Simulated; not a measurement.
Consider the redistribution: `CSB[TeH]` + `[OH][In]([Cl])[Cl]` → `OB[TeH]` + `C[S][In]([Cl])[Cl]`.

Program: an electronic-structure code. Geometries: PBE0-D4/def2-TZVP. ΔE: electronic, gas phase. CCSD(T)/CBS is the MP2 limit (def2-TZVPP, def2-QZVPP) plus CCSD(T) − MP2 in def2-TZVPP, frozen cores. Functionals use def2-TZVPP. Elements past krypton have def2 core potentials. For In, Te outer-core shells are correlated without core-valence functions, which leaves a few kJ/mol of doubt a bond. Each species was taken in one conformer, which may not be the lowest.

`CSB[TeH]`:

```xyz
9

C    -1.185   -0.556    1.112
S     0.092    0.631    0.617
B     0.645    0.022   -0.942
Te    2.172    0.997   -2.065
H    -1.996   -0.567    0.385
H    -0.758   -1.552    1.213
H    -1.571   -0.230    2.077
H     0.184   -0.964   -1.429
H     2.417    2.219   -0.969
```

`[OH][In]([Cl])[Cl]`:

```xyz
5

O     0.009    0.773   -1.369
In    0.109   -0.012    0.425
Cl   -0.805   -2.095    0.812
Cl    1.129    1.144    2.119
H    -0.441    0.190   -1.988
```

`OB[TeH]`:

Z-matrix (Å, degrees):
```
B
Te 1 2.170
O 1 1.347 2 123.3
H 1 1.193 2 118.6 3 -180.0
H 2 1.653 1 92.1 3 180.0
H 3 0.960 1 116.4 2 -0.0
```

`C[S][In]([Cl])[Cl]`:

Z-matrix (Å, degrees):
```
C
S 1 1.822
H 1 1.088 2 111.6
H 1 1.088 2 111.6 3 123.5
H 1 1.090 2 105.5 3 -118.3
In 2 2.348 1 100.9 3 -62.0
Cl 6 2.305 2 124.7 1 180.0
Cl 6 2.319 2 118.9 1 -0.1
```

```tsv
level	ΔE (eV)
LDA (SPW92)	-1.00
CAM-B3LYP	-1.02
CCSD(T)/def2-TZVPP	-0.96
MP2/def2-QZVPP	-0.93
```

(1) What does CCSD(T)/CBS give? (An estimate is asked.)

Largest T1 diagnostic among the species: 0.014.

Answers

(1) The program gave: -0.94 eV. The listed levels differ from it by -0.06, -0.08, -0.02, 0.01 eV.

In def2-TZVPP, CCSD(T) changes the Hartree–Fock value by +0.21 eV (the triples alone add +0.04 eV) and MP2 changes it by +0.22 eV. From BLYP to BHLYP (50 % exact exchange), in def2-TZVPP and without D4, ΔE moves by −0.13 eV.

CCSD(T)/CBS has its own doubt, a few kJ/mol and more with outer-core shells, so smaller differences from it don't rank the levels.

Wall-clock times of runs on species here (5 to 9 atoms): PBE0-D4/def2-TZVPP single point (4 runs), 1.4 to 6.5 s each; MP2/def2-QZVPP single point (4 runs), 8.5 to 33 s each; PBE0-D4/def2-TZVP relaxation (4 runs), 26 to 99 s each; CCSD(T)/def2-TZVPP single point (4 runs), 29 s to 3.8 min each; PBE0-D4/def2-TZVP vibrational analysis (4 runs), 61 s to 2.8 min each. They ran on 2 to 4 threads of various Arm Neoverse and Intel Xeon processors (where recorded). Some hosts were shared, and the program was a development build.
